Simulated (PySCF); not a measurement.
Spin states of AlAt⁺

Unrestricted PBE0; Al cc-pV(D+d)Z, At cc-pVDZ-PP with ECP60; scalar-relativistic core potentials (PySCF 2.14). Outer shells of the fragments: Al+ 3s2; At 5d10 6s2 6p5.

Followed along the bond (rough minima from three points):

```json
{"2Ms+1": "2", "unpaired": "σ ↑", "⟨S²⟩ at the start": "0.76", "R at minimum (Å)": "2.52", "Te (eV)": "0.00"}
{"2Ms+1": "2", "unpaired": "π ↑", "⟨S²⟩ at the start": "0.75", "R at minimum (Å)": "3.16", "Te (eV)": "0.48"}
{"2Ms+1": "4", "unpaired": "σ ↑, π ↑↑", "⟨S²⟩ at the start": "3.75", "R at minimum (Å)": "2.81", "Te (eV)": "3.43"}
```

Solutions found at the starting distance of 2.720 Å, counted from the lowest of them; the search is not exhaustive and high or unbound solutions are not listed, so other states can lie among these:

```csv
2Ms+1,unpaired,term,E (eV),⟨S²⟩,⟨Lz²⟩,μ (D)
2,σ ↑,²Σ⁺,0.00,0.76,0.00,-8.63
2,π ↑,²Π,0.62,0.75,1.00,-5.00
4,"σ ↑, π ↑↑",mixed,3.30,3.75,2.01,-4.09
4,"σ ↑, π ↑↑",mixed,3.44,3.75,2.01,-4.10
2,"σ ↑, π ↑↓",mixed,3.55,1.75,2.01,-4.20
4,"σ ↑↑, π ↑",⁴Π,5.06,3.75,1.00,-4.34
```

A term symbol is given only where ⟨S²⟩ and ⟨Lz²⟩ are close to those of a pure state; real π, δ and φ orbitals otherwise mix terms. A positive dipole points towards At; it is taken about the centre of mass and depends on that origin.

Problem. Compare the gap between the two lowest followed solutions at the starting distance with the gap between their minima.

Solution. At PBE0 the second solution (doublet, unpaired electrons π ↑) lies +0.62 eV from the first (doublet, unpaired electrons σ ↑) at 2.720 Å and +0.48 eV at the minima; the two curves relax by different amounts, since their minima lie near 3.16 and 2.52 Å.

Spin–orbit coupling is left out, which matters for elements this heavy, above all for dissociation energies. Counting both spins, an empty level lies below a filled one in some of these solutions, because spin and occupation are held.

The PySCF run behind this (2 atoms in its input) needed 8.1 s of wall time on one thread (processor not recorded).
